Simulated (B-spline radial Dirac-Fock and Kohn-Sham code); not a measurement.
**Fr: input and output of one calculation**

ΔSCF core binding energies without Breit or QED terms, calculated with a B-spline atomic structure program. Keys: rel is the Hamiltonian (dirac, or spin-free x2c and nr, where L3 and M5 stand for the whole 2p and 3d shells), method is hf or an exchange,correlation pair (spin-unpolarised, also for the hole states), nuc the nuclear model, radius_factor scales its radius, rmax is the box in bohr, h the logarithmic mesh step, order the B-spline order, points the quadrature points per cell, c_factor scales the speed of light, and damp, ndamp, maxit and tol steer the iteration. The run stops when the commutator error falls below 10·tol·max(1, Z/10), or the numerical noise floor, and the energy has settled to about 1e-8 Ha; the virial ratio is −V/T.

Input (task.json):

```json
{"items": [{"Z": 87, "q": 0, "cfg": [[1, 0, 2], [2, 0, 2], [2, 1, 6], [3, 0, 2], [3, 1, 6], [3, 2, 10], [4, 0, 2], [4, 1, 6], [4, 2, 10], [4, 3, 14], [5, 0, 2], [5, 1, 6], [5, 2, 10], [6, 0, 2], [6, 1, 6], [7, 0, 1]], "A": 223, "rrms": 5.6951, "do": "settings", "holes": ["K", "L3", "M5"],
  "settings": [{"rel": "dirac", "method": "hf", "nuc": "fermi", "radius_factor": 1.0, "rmax": 45.0, "h": 0.3, "order": 9, "points": 10, "c_factor": 1.0, "maxit": 60, "damp": 0.5, "ndamp": 3, "tol": 1e-08}]}]}
```

Command: `python xray2_run.py task.json out`

Ground-state iterations:

```
iter   energy (Ha)        error
   1   -24306.76165471  2.73e+00
   2   -24307.76005419  1.59e-01
   3   -24307.94043606  4.85e-02
   4   -24307.94712765  2.11e-02
   5   -24307.94847345  3.06e-03
   6   -24307.94858973  1.09e-03
   7   -24307.94860588  2.16e-04
   8   -24307.94860844  5.66e-05
   9   -24307.94860862  9.21e-06
  10   -24307.94860862  1.33e-06
  11   -24307.94860862  7.86e-08
```

The ground state converged in 11 iterations, with total energy -24307.94861 Ha, virial ratio 1.84039 and highest orbital energy -3.61 eV. ΔSCF binding energies: K (1s) 101736.2 eV, L3 (2p3/2) 15079.6 eV, M5 (3d5/2) 3007.3 eV.
